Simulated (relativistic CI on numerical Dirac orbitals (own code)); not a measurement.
# Calculated levels, No

Method of calculation: Dirac-Coulomb-Breit CI, separate exchange-only KLI orbitals for each configuration, model QED (radiative potential, 1s self-energy scaled to tabulated hydrogen-like ionisation energies), valence Slater integrals scaled by 0.85, P86 correlation energy added to each configuration (own radial code, finite nucleus).

Configurations in the expansion (outside the closed core [Rn] 5f14): 7s², 7s7p, 7p², 7s7d, 6d², 7s6d, 7s8s, 7s8p, 7s9s, 7s6f, 6d7p, 7s9p, 7s8d, 7s10s, 7s7f, 7s5g, 7s10p, 7s9d, 7s10d, 7d², 6d7d. Levels of other configurations are missing.

| No. | Configuration | Term | J | E (cm⁻¹) | % | Next component (%) | Lifetime (s) | jj configuration (%) |
| --- | --- | --- | --- | --- | --- | --- | --- | --- |
| 1 | 7s² | ¹S | 0 | 0.0 | 96 | 3 7p² ¹S |  | closed (96) |
| 2 | 7s7p | ³P° | 0 | 16435.4 | 99 | 1 6d7p ³P° |  | 7s 7p1/2 (99) |
| 3 | 7s7p | ³P° | 1 | 18028.1 | 95 | 3 ¹P° | 3.08e-07 | 7s 7p1/2 (81) |
| 4 | 7s7p | ³P° | 2 | 21803.7 | 98 | 1 6d7p ³P° | 1.35e+00 | 7s 7p3/2 (98) |
| 5 | 7s7p | ¹P° | 1 | 27264.6 | 85 | 7 6d7p ¹P° | 2.90e-09 | 7s 7p3/2 (76) |
| 6 | 7s6d | ³D | 1 | 27711.6 | 99 | 1 7s7d ³D | 5.49e-08 | 7s 6d3/2 (99) |
| 7 | 7s6d | ³D | 2 | 27755.3 | 99 | 1 7s7d ¹D |  | 7s 6d3/2 (63) |
| 8 | 7s6d | ³D | 3 | 27858.1 | 99 | 1 7s7d ³D |  | 7s 6d5/2 (99) |
| 9 | 7s6d | ¹D | 2 | 30521.3 | 86 | 9 7p² ¹D |  | 7s 6d5/2 (57) |
| 10 | 7s8s | ³S | 1 | 32980.2 | 100 |  | 1.16e-08 | 7s 8s (100) |
| 11 | 7s8s | ¹S | 0 | 34461.9 | 98 | 1 7p² ¹S |  | 7s 8s (98) |
| 12 | 7s8p | ³P° | 0 | 38596.8 | 99 |  | 3.09e-08 | 7s 8p1/2 (99) |
| 13 | 7s8p | ³P° | 1 | 38785.2 | 91 | 8 ¹P° |  | 7s 8p1/2 (88) |
| 14 | 7s8p | ³P° | 2 | 39491.5 | 99 | 1 7s7p ³P° |  | 7s 8p3/2 (99) |
| 15 | 7s8p | ¹P° | 1 | 40476.2 | 85 | 8 ³P° | 7.04e-09 | 7s 8p3/2 (85) |
| 16 | 7s7d | ³D | 1 | 41056.6 | 99 | 1 7s6d ³D | 5.77e-08 | 7s 7d3/2 (99) |
| 17 | 7s7d | ³D | 2 | 41081.1 | 96 | 3 ¹D | 4.96e-08 | 7s 7d3/2 (75) |
| 18 | 7s7d | ³D | 3 | 41207.1 | 99 | 1 7s6d ³D | 5.66e-08 | 7s 7d5/2 (99) |
| 19 | 7s7d | ¹D | 2 | 41870.0 | 91 | 3 ³D | 2.95e-08 | 7s 7d5/2 (72) |
| 20 | 7s9s | ³S | 1 | 42446.8 | 99 |  | 1.94e-08 | 7s 9s (99) |
| 21 | 7s9s | ¹S | 0 | 42891.1 | 95 | 2 7p² ¹S |  | 7s 9s (95) |
| 22 | 7s6f | ¹F° | 3 | 43807.6 | 80 | 19 ³F° | 2.88e-08 | 7s 6f7/2 (93) |
| 23 | 7s6f | ³F° | 2 | 43837.3 | 99 | 1 6d7p ³F° | 2.39e-08 | 7s 6f5/2 (99) |
| 24 | 7s6f | ³F° | 3 | 43862.2 | 80 | 19 ¹F° | 2.28e-08 | 7s 6f5/2 (93) |
| 25 | 7s6f | ³F° | 4 | 43865.5 | 100 |  | 4.09e-08 | 7s 6f7/2 (100) |
| 26 | 7p² | ³P | 0 | 44514.3 | 68 | 12 ¹S | 3.32e-09 | 7p1/2^2 (76) |
| 27 | 7s9p | ³P° | 0 | 44592.4 | 100 |  |  | 7s 9p1/2 (100) |
| 28 | 7s9p | ³P° | 1 | 44664.9 | 87 | 12 ¹P° |  | 7s 9p1/2 (92) |
| 29 | 7s9p | ³P° | 2 | 45030.4 | 99 |  | 8.24e-08 | 7s 9p3/2 (99) |
| 30 | 7s9p | ¹P° | 1 | 45323.9 | 84 | 12 ³P° | 1.82e-08 | 7s 9p3/2 (90) |
| 31 | 7s8d | ³D | 1 | 45529.5 | 100 |  | 3.31e-08 | 7s 8d3/2 (100) |
| 32 | 7s8d | ³D | 2 | 45568.5 | 89 | 10 ¹D | 2.91e-08 | 7s 8d3/2 (87) |
| 33 | 7s8d | ³D | 3 | 45710.2 | 100 |  | 2.89e-08 | 7s 8d5/2 (100) |
| 34 | 7s8d | ¹D | 2 | 45829.5 | 88 | 10 ³D | 2.97e-08 | 7s 8d5/2 (86) |
| 35 | 7s10s | ³S | 1 | 46289.0 | 97 | 2 7p² ³P | 2.43e-08 | 7s 10s (97) |
| 36 | 7s10s | ¹S | 0 | 46548.6 | 96 | 2 7p² ³P | 1.14e-07 | 7s 10s (96) |
| 37 | 7s7f | ³F° | 2 | 46700.6 | 45 | 44 6d7p ³F° | 3.92e-08 | 6d3/2 7p1/2 (53) |
| 38 | 7s7f | ¹F° | 3 | 46952.0 | 60 | 37 ³F° | 6.80e-08 | 7s 7f7/2 (97) |
| 39 | 7s7f | ³F° | 3 | 47009.7 | 61 | 39 ¹F° | 6.90e-08 | 7s 7f5/2 (99) |
| 40 | 7s7f | ³F° | 4 | 47017.9 | 100 |  | 6.48e-08 | 7s 7f7/2 (100) |
| 41 | 7s7f | ³F° | 2 | 47300.8 | 55 | 34 6d7p ³F° | 1.09e-08 | 7s 7f5/2 (55) |
| 42 | 7s10p | ³P° | 0 | 47396.3 | 100 |  | 1.21e-07 | 7s 10p1/2 (100) |
| 43 | 7s10p | ³P° | 1 | 47427.2 | 84 | 15 ¹P° |  | 7s 10p1/2 (95) |
| 44 | 7p² | ³P | 1 | 47578.1 | 79 | 13 6d² ³P | 2.93e-09 | 7p1/2 7p3/2 (79) |
| 45 | 7s10p | ³P° | 2 | 47633.0 | 99 |  | 1.08e-07 | 7s 10p3/2 (99) |
| 46 | 7s10p | ¹P° | 1 | 47752.6 | 82 | 15 ³P° | 4.79e-08 | 7s 10p3/2 (94) |
| 47 | 7s9d | ³D | 2 | 47898.9 | 91 | 9 ¹D | 4.47e-08 | 7s 9d3/2 (86) |
| 48 | 7s9d | ³D | 1 | 47901.5 | 95 | 4 7p² ³P | 3.27e-08 | 7s 9d3/2 (95) |
| 49 | 7s9d | ³D | 3 | 47962.5 | 100 |  | 6.01e-08 | 7s 9d5/2 (100) |
| 50 | 7s9d | ¹D | 2 | 48002.8 | 90 | 9 ³D | 3.13e-08 | 7s 9d5/2 (85) |
| 51 | 7s5g | ¹G | 4 | 48078.0 | 99 | 1 ³G |  | 7s 5g9/2 (63) |
| 52 | 7s5g | ³G | 5 | 48078.2 | 100 |  |  | 7s 5g9/2 (100) |
| 53 | 7s5g | ³G | 4 | 48078.2 | 99 | 1 ¹G |  | 7s 5g7/2 (63) |
| 54 | 7s5g | ³G | 3 | 48078.2 | 100 |  |  | 7s 5g7/2 (100) |
| 55 | 7s10d | ³D | 2 | 49240.0 | 97 | 2 7p² ³P | 2.55e-08 | 7s 10d3/2 (61) |
| 56 | 7s10d | ³D | 1 | 49241.8 | 100 |  | 3.74e-08 | 7s 10d3/2 (100) |
| 57 | 6d7p | ³F° | 3 | 49243.8 | 94 | 3 ³D° | 7.68e-09 | 6d5/2 7p1/2 (57) |
| 58 | 7s10d | ¹D | 2 | 49272.2 | 95 | 1 7p² ³P | 5.21e-08 | 7s 10d5/2 (57) |
| 59 | 7s10d | ³D | 3 | 49280.4 | 100 |  | 2.73e-08 | 7s 10d5/2 (100) |
| 60 | 7p² | ³P | 2 | 49767.1 | 54 | 15 ¹D | 2.96e-09 | 7p1/2 7p3/2 (54) |
| 61 | 6d7p | ¹D° | 2 | 50465.7 | 67 | 16 ³F° |  | 6d5/2 7p1/2 (53) |
| 62 | 6d7p | ³F° | 4 | 51942.8 | 99 |  |  | 6d5/2 7p3/2 (99) |

Energies count from the lowest computed level; ° marks odd parity; lifetimes are radiative, by E1, M1, E2, M2, E3 decay to levels of this space only; some are left blank where a channel outside the calculation adds to the decay or the decay crosses a small, uncertain gap. Filled j subshells are mostly left out of the jj labels.

The mean weight of the leading LS term, summed over parents, in these 62 levels is 91 %, and that of the leading jj configuration (from the same eigenvectors) 88 %.

For a near-neutral ion this model can misplace configurations by up to about 10,000 cm⁻¹ (more where the count of f electrons changes) and terms by 10 to 25 % of their spread. Rates follow the energies as ν³ (E1, M1) or ν⁵ (E2), so they and the lifetimes can be off by large factors. The fine structure of a lone outer electron comes out too small, for d and f at times inverted, and misplaced configurations move strength between like terms.

Timing: the calculation behind this took 3.2 s on one thread (processor not recorded).
